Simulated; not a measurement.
Isolated molecules relaxed with PBE0-D4/def2-TZVP; ΔE leaves out vibrations. CBS: MP2 limit from def2 TZ/QZ plus the TZ coupled-cluster correction, frozen cores. DFT in def2-TZVPP. B3LYP here is the variant with VWN-RPA as its local correlation; programs differ in this. Each species was taken in one conformer, which may not be the lowest.

`[SiH3][SiH]1[SiH2]S1` + `OBCO` → `OCBO[SiH3]` + `[SiH2]1[SiH2]S1`  (cleavage of the Si–Si bond)

`[SiH3][SiH]1[SiH2]S1`:

```xyz
10

Si   -0.026    0.850    1.751
Si   -0.284   -0.788    0.118
Si    0.010   -0.323   -2.064
S     1.554   -1.278   -0.922
H     0.760    0.328    2.900
H    -1.357    1.299    2.241
H     0.692    1.998    1.139
H    -1.085   -1.976    0.511
H     0.327    1.044   -2.539
H    -0.590   -1.154   -3.134
```

`OBCO`:

Cartesian coordinates in Å:
```
O -1.071 -0.775 -0.800
B -0.096 -0.768 0.143
C 0.614 0.596 0.412
O 0.164 1.689 -0.361
H -1.485 -1.629 -0.939
H 0.196 -1.772 0.735
H 0.515 0.832 1.484
H 1.698 0.457 0.264
H -0.535 1.370 -0.939
```

`OCBO[SiH3]`:

Z-matrix (Å, degrees):
```
C
B 1 1.568
O 1 1.415 2 111.4
H 1 1.103 2 108.1 3 123.3
H 1 1.103 2 107.9 3 -123.2
O 2 1.354 1 117.8 3 -179.5
H 2 1.203 1 122.0 3 0.5
H 3 0.959 1 108.7 2 -180.0
Si 6 1.654 2 132.1 1 179.9
H 9 1.482 6 108.1 2 121.7
H 9 1.483 6 108.2 2 -119.6
H 9 1.485 6 110.3 2 1.0
```

`[SiH2]1[SiH2]S1`:

Cartesian coordinates in Å:
```
Si -0.675 -0.892 -0.145
Si 0.758 0.833 -0.066
S -0.605 0.432 1.550
H -1.931 -0.842 -0.931
H -0.252 -2.285 0.127
H 0.513 2.099 -0.796
H 2.192 0.656 0.261
```

CCSD(T)/CBS gives -0.64 eV.

**Question.** Another level gave -0.44 eV. Which?
A. PBE0-D4/def2-TZVPP
B. B2PLYP/def2-TZVPP
C. B3LYP-D4/def2-TZVPP
D. r2SCAN/def2-TZVPP

**Answer.** A. PBE0-D4 -0.44, B2PLYP -0.70, r2SCAN -0.55, B3LYP-D4 -0.63 eV.

Largest T1 diagnostic among the species: 0.014.

In def2-TZVPP, CCSD(T) changes the Hartree–Fock value by +0.35 eV (the triples alone add +0.06 eV) and MP2 changes it by +0.31 eV. From PBE to PBE0 (25 % exact exchange), in def2-TZVPP and without D4, ΔE moves by −0.09 eV. The D4 term adds +0.06 eV with B3LYP and +0.03 eV with PBE0; it sums over pairs of atoms, weighted by their polarisabilities, and B3LYP, whose exchange is more repulsive, gets the larger term.

CCSD(T)/CBS has its own doubt, a few kJ/mol and more with outer-core shells, so smaller differences from it don't rank the levels.

Wall times of runs on species here (7 to 12 atoms): PBE0-D4/def2-TZVPP single point (4 runs), 1.4 to 7.5 s each on 2 to 4 threads; B3LYP-D4/def2-TZVPP single point (4 runs), 2.1 to 11 s each on 2 to 4 threads; PBE0-D4/def2-TZVP relaxation (4 runs), 6 to 49 s each on 2 to 4 threads; PBE0-D4/def2-TZVP vibrational analysis (3 runs), 36 s to 4 min each on 2 threads; CCSD(T)/def2-TZVPP single point (4 runs), 9.5 s to 9.3 min each on 2 to 4 threads. They ran on various Arm Neoverse and Intel Xeon processors. The hosts were shared with other jobs. The program was a development build.
